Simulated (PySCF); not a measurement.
Isomers of C5H8OS, mass 116.030 u with the commonest isotopes. Theory: PBE0/def2-SVPD in PySCF (dipole) on a GFN2-xTB geometry, gas phase. One conformer each, none proved a minimum here; rigid rotors.

Task: Order these by rotational constant B, smallest first.
A. `[CH3:1][C@@H:2]1[CH2:3][C:4](=[O:5])[CH2:6][S:7]1` with C1–C2–C3–C4 -81°, C2–C3–C4–O5 153°, C3–C4–C6–S7 1°, C4–C6–S7–C2 19°
B. `[CH:1]#[C:2][CH2:3][S@@:4](=[O:5])[CH2:6][CH3:7]` with C2–C3–S4–O5 -173°, C3–S4–C6–C7 -179°
C. `[CH3:1][S@@:2](=[O:3])[C@@H:4]1[C@@H:5]2[CH2:6][C@H:7]12` with C1–S2–C4–C5 133°

Result: B (1545 MHz), C (1664 MHz), A (2023 MHz).

Task: Order these by rotational constant A, smallest first.
A. `[CH3:1][C@@H:2]1[CH2:3][C:4](=[O:5])[CH2:6][S:7]1` with C1–C2–C3–C4 -81°, C2–C3–C4–O5 153°, C3–C4–C6–S7 1°, C4–C6–S7–C2 19°
B. `[CH:1]#[C:2][CH2:3][S@@:4](=[O:5])[CH2:6][CH3:7]` with C2–C3–S4–O5 -173°, C3–S4–C6–C7 -179°
C. `[CH3:1][S@@:2](=[O:3])[C@@H:4]1[C@@H:5]2[CH2:6][C@H:7]12` with C1–S2–C4–C5 133°

Result: A (3233 MHz), B (3351 MHz), C (4493 MHz).

Task: Order these by dipole moment, smallest first.
A. `[CH:1]#[C:2][CH2:3][S@@:4](=[O:5])[CH2:6][CH3:7]` with C2–C3–S4–O5 -173°, C3–S4–C6–C7 -179°
B. `[CH3:1][S@@:2](=[O:3])[C@@H:4]1[C@@H:5]2[CH2:6][C@H:7]12` with C1–S2–C4–C5 133°
C. `[CH3:1][C@@H:2]1[CH2:3][C:4](=[O:5])[CH2:6][S:7]1` with C1–C2–C3–C4 -81°, C2–C3–C4–O5 153°, C3–C4–C6–S7 1°, C4–C6–S7–C2 19°

Result: C (2.01 D), A (3.39 D), B (4.68 D).

```
                           SMILES  point group  Ia (u·Å²)  Ib (u·Å²)  Ic (u·Å²)      κ  μa (D)  μb (D)  μc (D)
C[S@@](=O)[C@@H]1[C@@H]2C[C@@H]21           C1     112.47     303.67     345.33  -0.87    3.83    2.66    0.45
                  C#CC[S@@](=O)CC           C1     150.80     327.17     441.44  -0.64    2.01    2.71    0.34
                C[C@@H]1CC(=O)CS1           C1     156.30     249.77     334.16  -0.41    1.68    1.01    0.45
```

Timing: 3 timed runs behind this (TDDFT PBE0/def2-SVPD; inputs of 15 atoms) took 31 to 53 s of wall time each, on one thread of various Arm Neoverse processors. The hosts were shared with other jobs.
